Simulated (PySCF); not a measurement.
methyl(prop-1-en-2-yl)silane (C₄H₁₀Si), SMILES C=C(C)[SiH2]C. Atoms are numbered in the order given.

```xyz
15

C     -1.0387    -1.5724     0.9254
C     -0.8017    -0.3949     0.3060
C     -1.8677     0.3240    -0.4850
Si     0.9147     0.3946     0.4112
C      1.6783     0.6103    -1.3079
H     -2.0300    -2.0609     0.8792
H     -0.2594    -2.0960     1.5037
H     -1.5628     0.4604    -1.5454
H     -2.0467     1.3451    -0.0835
H     -2.8329    -0.2232    -0.4761
H      0.8007     1.7537     1.0608
H      1.7936    -0.4745     1.2726
H      1.7830    -0.3693    -1.8163
H      1.0453     1.2627    -1.9432
H      2.6826     1.0750    -1.2394
```

Coordinates come from a PBE-D3(BJ)/def2-SVP optimisation. One conformer was computed; it need not be the lowest.

Vertical ionisation energy (IE) and electron affinity (EA) in eV. Rows of orbital energies are one-electron estimates. Where ΔSCF, EOM or ADC give a negative EA the extra electron is unbound and the value depends on the basis.

| level | IE | EA |
|---|---|---|
| −ε(HOMO), −ε(LUMO), PBE0/def2-TZVP (PySCF) | 7.40 | 0.21 |
| −ε(HOMO), −ε(LUMO), PBE/def2-TZVP (PySCF) | (withheld) | (withheld) |

**Question.** Complete the blanks. (The exact figures need the calculation; the answer reports its results.)

**Answer.** 
- −ε(HOMO), −ε(LUMO), PBE/def2-TZVP (PySCF), IE: 6.31
- −ε(HOMO), −ε(LUMO), PBE/def2-TZVP (PySCF), EA: 1.20
